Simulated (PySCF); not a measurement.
# A small calculation by hand: oscillator strength and radiative lifetime

Al(H)2(Cl)(HOMe) (CH₆AlClO), SMILES CO.[AlH2][Cl] (of its parts, which are bonded in the computed structure), neutral, multiplicity 1.

Geometry optimised at PBE0-D3(BJ)/def2-SVP.

TDA-PBE/def2-SVPD in PySCF puts the first singlet state with f over 0.02 at 5.82 eV (vertical), with the transition dipole (-0.084, 0.509, -0.098) in atomic units.

Task: Find the oscillator strength, the wavelength and the radiative lifetime that this transition would have in vacuum if emission retraced absorption.

Result: 
|μ|² = 0.2757 au, so |μ| = 1.33 D. ΔE = 5.82/27.211 = 0.2139 hartree. f = (2/3) ΔE |μ|² = 0.039 (the program prints 0.039).
λ = 1239.84/5.82 = 213 nm; ν = 46941 cm⁻¹.
Einstein's coefficient A = 0.6670 ν² f s⁻¹ (ν in cm⁻¹) = 5.8e7 s⁻¹, so τ = 1/A = 17 ns. This state is S2; the lower singlet has f = 0.001. The figure is the radiative limit of this one transition; relaxation, internal conversion, crossing to triplets and a medium change what is measured.
